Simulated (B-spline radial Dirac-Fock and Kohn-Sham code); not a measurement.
**X-ray form factors of neptunium in several charge states**

Calculated with a radial atomic solver, using Dirac-Fock orbitals of the configuration average with a finite nucleus.

Configurations: Np⁶⁴⁺ [Ar] 3d10 4s1; Np⁶⁷⁺ [Ar] 3d8; Np⁶⁹⁺ [Ar] 3d6; Np⁷¹⁺ [Ar] 3d4; Np⁷²⁺ [Ar] 3d3. The first column is f₀ of Np⁶⁴⁺, the others are differences from it.

```csv
s (Å⁻¹),Np⁶⁴⁺,Δ Np⁶⁷⁺,Δ Np⁶⁹⁺,Δ Np⁷¹⁺,Δ Np⁷²⁺
0,29.000,-3.000,-5.000,-7.000,-8.000
0.1,28.962,-2.990,-4.987,-6.983,-7.982
0.2,28.850,-2.960,-4.947,-6.934,-7.928
0.3,28.665,-2.911,-4.881,-6.852,-7.838
0.4,28.408,-2.844,-4.791,-6.740,-7.716
0.5,28.084,-2.760,-4.678,-6.600,-7.562
0.7,27.250,-2.552,-4.394,-6.243,-7.171
0.9,26.200,-2.304,-4.050,-5.807,-6.690
1.1,24.980,-2.036,-3.669,-5.318,-6.147
1.4,22.934,-1.635,-3.076,-4.539,-5.278
```
